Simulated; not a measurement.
Hs+, 107 electrons, occupied as [Rn] 5f14 6d7 (not the ground configuration).

Method: non-relativistic Kohn-Sham, PBE, spin-polarised, spherical densities, point nucleus; open shells are filled with parallel spins first (spin-orbit coupling, left out, can overturn this in heavy ions); relativity is left out, which matters for an element this heavy; computed with a radial shooting solver on a logarithmic mesh with Libxc functionals.

Energy parts (hartree):
total: -37559.0952
kinetic: 37552.7037
electron-nucleus: -89060.9565
Hartree: 14515.6963
exchange-correlation: -566.5387

Orbitals (lengths in bohr, moments of r in powers of bohr; <r^-3> diverges for s and p1/2):
| orbital | occ. | eigenvalue (hartree) | <r^-3> | <r> | <r^2> | <r^4> |
|---|---|---|---|---|---|---|
| 1s up | 1 | -5150.592 | - | 0.01399 | 0.0002612 | 1.716e-07 |
| 1s down | 1 | -5150.592 | - | 0.01399 | 0.0002612 | 1.716e-07 |
| 2s up | 1 | -923.0556 | - | 0.05819 | 0.003963 | 0.00002616 |
| 2s down | 1 | -923.0519 | - | 0.05819 | 0.003963 | 0.00002616 |
| 2p up | 3 | -897.8407 | 46410 | 0.04898 | 0.002898 | 0.00001607 |
| 2p down | 3 | -897.8378 | 46410 | 0.04898 | 0.002898 | 0.00001607 |
| 3s up | 1 | -245.4754 | - | 0.1431 | 0.02331 | 0.0008005 |
| 3s down | 1 | -245.4741 | - | 0.1431 | 0.02331 | 0.0008005 |
| 3p up | 3 | -232.6911 | 10870 | 0.1352 | 0.02110 | 0.0006832 |
| 3p down | 3 | -232.6899 | 10870 | 0.1352 | 0.02110 | 0.0006832 |
| 3d up | 5 | -208.7920 | 2013 | 0.1164 | 0.01573 | 0.0004215 |
| 3d down | 5 | -208.7898 | 2013 | 0.1164 | 0.01573 | 0.0004215 |
| 4s up | 1 | -67.64624 | - | 0.2970 | 0.09907 | 0.01377 |
| 4s down | 1 | -67.64425 | - | 0.2970 | 0.09906 | 0.01377 |
| 4p up | 3 | -61.40878 | 3035 | 0.2941 | 0.09785 | 0.01370 |
| 4p down | 3 | -61.40660 | 3035 | 0.2941 | 0.09784 | 0.01370 |
| 4d up | 5 | -49.69110 | 527.3 | 0.2857 | 0.09345 | 0.01311 |
| 4d down | 5 | -49.68838 | 527.3 | 0.2857 | 0.09345 | 0.01311 |
| 4f up | 7 | -33.20322 | 147.6 | 0.2646 | 0.08058 | 0.01087 |
| 4f down | 7 | -33.20064 | 147.6 | 0.2646 | 0.08057 | 0.01087 |
| 5s up | 1 | -15.89771 | - | 0.5867 | 0.3841 | 0.2043 |
| 5s down | 1 | -15.89286 | - | 0.5868 | 0.3841 | 0.2042 |
| 5p up | 3 | -13.22579 | 826.9 | 0.6025 | 0.4067 | 0.2327 |
| 5p down | 3 | -13.22102 | 826.7 | 0.6025 | 0.4067 | 0.2326 |
| 5d up | 5 | -8.39946 | 126.7 | 0.6419 | 0.4663 | 0.3194 |
| 5d down | 5 | -8.39435 | 126.7 | 0.6418 | 0.4660 | 0.3187 |
| 5f up | 7 | -2.35589 | 24.99 | 0.7639 | 0.6817 | 0.7999 |
| 5f down | 7 | -2.34611 | 25.08 | 0.7617 | 0.6770 | 0.7844 |
| 6s up | 1 | -2.50492 | - | 1.277 | 1.819 | 4.733 |
| 6s down | 1 | -2.45886 | - | 1.271 | 1.803 | 4.651 |
| 6p up | 3 | -1.69052 | 139.2 | 1.407 | 2.223 | 7.321 |
| 6p down | 3 | -1.63719 | 141.8 | 1.401 | 2.203 | 7.217 |
| 6d up | 5 | -0.49420 | 11.54 | 1.960 | 4.473 | 35.29 |
| 6d down | 2 | -0.43354 | 11.47 | 1.989 | 4.646 | 39.52 |

The highest occupied level is 6d down at -11.797 eV. The spin density at the nucleus is -2.783 e/bohr^3 (1s -0.022, 2s -0.083, 3s -0.113, 4s 0.002, 5s 0.287, 6s -2.853).

The run behind this took 0.26 s on one thread (processor not recorded).
